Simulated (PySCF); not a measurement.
All values below come from B3LYP-D3(BJ)/def2-TZVP // r2SCAN-D4/def2-SVP run with PySCF. Gas-phase values, no solvent. One relaxed conformer stands for a flexible species; it need not be the lowest. B3LYP has the VWN-RPA correlation part, as in Gaussian. 

Reference species: [W(NH2)6] (neutral, multiplicity 1).

* **HOMO**: -6.15 eV
* **coordination number**: 6

Changed species: [W(NH2)(CH3)5] (5 of 6 NH2 replaced by CH3; the reference has 0 of 6 NH2 replaced by CH3).

Task: What does the change do to the HOMO and coordination number?

Result: the HOMO falls by 0.43 eV, to -6.58 eV; the coordination number stays essentially unchanged.
